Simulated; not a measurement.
Cost and result for the atomization energy of CH$_{7}$BO$_{2}$SSi, SMILES `C[SiH2]SB(O)O` (13 atoms, 12 bonds).

```xyz
13

C    -2.032   -0.049   -0.150
Si   -0.796   -0.555    1.147
S     0.897    0.770    1.237
B     1.686    0.422   -0.373
O     1.117   -0.453   -1.247
O     2.854    1.033   -0.724
H    -1.580   -0.103   -1.141
H    -2.377    0.972    0.025
H    -2.899   -0.716   -0.123
H    -0.330   -1.949    0.941
H    -1.385   -0.441    2.508
H     1.644   -0.557   -2.045
H     3.201    1.626   -0.055
```

Charge 0, multiplicity 1. Geometry: relaxed with PBE0-D4/def2-TZVP. It is one conformer, not always the lowest. Program: an electronic-structure code. All runs use 2 threads of an AMD EPYC 7R13 on a shared host and a share of an NVIDIA H100 80 GB. Times are those of one run each, without the atoms' runs, and a repeat can differ threefold. Electronic energies, without spin–orbit coupling; frozen cores. CCSD(T)/CBS adds CCSD(T) − MP2 in def2-TZVPP to the MP2 limit, and its time is that of the two runs behind it. T1 = 0.012. B3LYP takes the VWN-RPA correlation (the form of Gaussian; ORCA's B3LYP/G).

CCSD(T)/CBS is a level of theory with its own doubt, some kJ/mol a heavy atom from the limit and from the frozen cores, so smaller differences don't rank the functionals.

| level | functions | wall time | atomization (kcal/mol) | difference from CCSD(T)/CBS | per bond |
| --- | --- | --- | --- | --- | --- |
| PBE-D4/def2-TZVPP (with forces) | 306 | 3.8 s | 1217.3 | 17.0 | 1.4 |
| PBE0-D4/def2-TZVPP | 306 | 3.9 s | 1198.1 | -2.2 | -0.2 |
| B2PLYP/def2-TZVPP | 306 | 4.3 s | 1185.2 | -15.1 | -1.3 |
| r2SCAN-D4/def2-TZVPP (with forces) | 306 | 4.7 s | 1206.3 | 6.0 | 0.5 |
| B3LYP-D4/def2-TZVPP (with forces) | 306 | 5 s | 1196.5 | -3.8 | -0.3 |
| MP2/def2-QZVPP | 578 | 5.5 s | 1211.4 | 11.1 | 0.9 |
| ωB97X-V/def2-TZVPP | 306 | 6.5 s | 1203.3 | 3.0 | 0.3 |
| ωB97M-V/def2-TZVPP (with forces) | 306 | 8 s | 1205.8 | 5.5 | 0.5 |
| CCSD(T)/def2-TZVPP | 306 | 8.5 s | 1168.4 | -31.9 | -2.7 |
| CCSD(T)/CBS(def2) | – | 14 s | 1200.3 | 0.0 | 0.0 |

The D4 term adds +12.1 kcal/mol with B3LYP and +6.4 kcal/mol with PBE0; it sums over pairs of atoms, weighted by their polarisabilities, and B3LYP, whose exchange is more repulsive, gets the larger term. In def2-TZVPP, CCSD(T) changes the Hartree–Fock value by +281.3 kcal/mol (the triples alone add +17.4 kcal/mol) and MP2 changes it by +305.5 kcal/mol; breaking electron pairs costs correlation energy, which Hartree–Fock lacks. From PBE to PBE0 (25 % exact exchange), in def2-TZVPP and without D4, the atomization energy moves by −18.2 kcal/mol: exact exchange takes away binding that semilocal exchange gives to molecules.
